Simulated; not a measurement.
C₂H₆SZn (`C[S][Zn][CH3]`) from Hartree–Fock to CCSD(T)

```xyz
10

C    -0.4854   -1.3783   -1.8858
S    -0.2840   -1.9349   -0.1600
Zn    0.1312   -0.0719    0.8805
C     0.5030    1.5714    1.8337
H    -1.3210   -0.6878   -1.9942
H     0.4237   -0.9195   -2.2726
H    -0.6980   -2.2690   -2.4770
H     0.6225    1.3732    2.9012
H     1.4225    2.0320    1.4663
H    -0.3144    2.2846    1.7079
```

Total charge 0; spin multiplicity 1. For Zn the d shell is correlated and the shells below it are frozen. Scalar relativity is left out up to krypton. The geometry is a stationary point of PBE0-D4/def2-TZVP. It is one conformer, not always the lowest. Frozen core, restricted reference, the Gaussian-basis code of the program.

```json
{"basis": "def2-SVP", "HF (Eh)": "-2254.15270", "MP2 corr.": "-0.72824"}
{"basis": "def2-TZVPP", "HF (Eh)": "-2254.62485", "MP2 corr.": "-1.04683"}
{"basis": "def2-QZVPP", "HF (Eh)": "-2254.68169", "MP2 corr.": "-1.12218"}
```

**Question.** Estimate the CCSD correlation energy and the (T) correction in each basis where they were run (hartree).

**Answer.** 
```csv
basis,CCSD corr.,(T)
def2-SVP,-0.75196,-0.02183
def2-TZVPP,-1.03976,-0.03920
```

Wall times of runs on this molecule (10 atoms): PBE0-D4/def2-SVP single point, 1.8 s; PBE0-D4/def2-TZVPP single point, 3.6 s; PBE0-D4/def2-QZVPP single point, 13 s; PBE0-D4/def2-TZVP relaxation, 19 s; PBE0-D4/def2-TZVP vibrational analysis, 2.2 min. They ran on 4 threads of Arm Neoverse V2. The hosts were shared, so the times are rough. The program was a development build.
